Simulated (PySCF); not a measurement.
## Stretching HAt

Set-up: H cc-pVTZ, At cc-pVTZ-PP with ECP60; scalar-relativistic core potentials (PySCF 2.14). Energies in eV from H + At in their ground configurations at the same level. State: ¹Σ⁺ (singlet), closed shell.

All columns are PBE0. A positive dipole means H(−)At(+).

```tsv
R (Å)	E (eV)	μ (D)	Mulliken charge on H (basis-dependent)	HOMO (eV)	LUMO (eV)	Mayer bond order	⟨S²⟩
1.466	-2.345	-0.25	0.10	-7.56	0.29	1.03	0.00
1.534	-2.726	-0.21	0.08	-7.54	-0.08	1.03	0.00
1.603	-2.943	-0.17	0.07	-7.53	-0.46	1.03	0.00
1.654	-3.022	-0.15	0.06	-7.52	-0.74	1.03	0.00
1.705	-3.045	-0.13	0.06	-7.51	-1.02	1.03	0.00
1.756	-3.022	-0.12	0.06	-7.51	-1.29	1.03	0.00
1.824	-2.936	-0.10	0.06	-7.50	-1.65	1.02	0.00
1.910	-2.763	-0.08	0.06	-7.50	-2.07	1.02	0.00
2.012	-2.492	-0.07	0.06	-7.49	-2.55	1.01	0.00
2.148	-2.073	-0.07	0.06	-7.50	-3.13	1.01	0.00
```

A fit through these points gives, at Re = 1.703 Å, μ = -0.13 D and dμ/dR = 0.347 D/Å; the reduced mass is 1.003 u.

Problem. How strong is the fundamental in the double-harmonic approximation, I = 42.26·(dμ/dR)²/μred km/mol?

Solution. I = 42.26·(0.347)²/1.003 = 5.07 km/mol at PBE0.

Spin–orbit coupling is left out, which matters for elements this heavy, above all for dissociation energies.
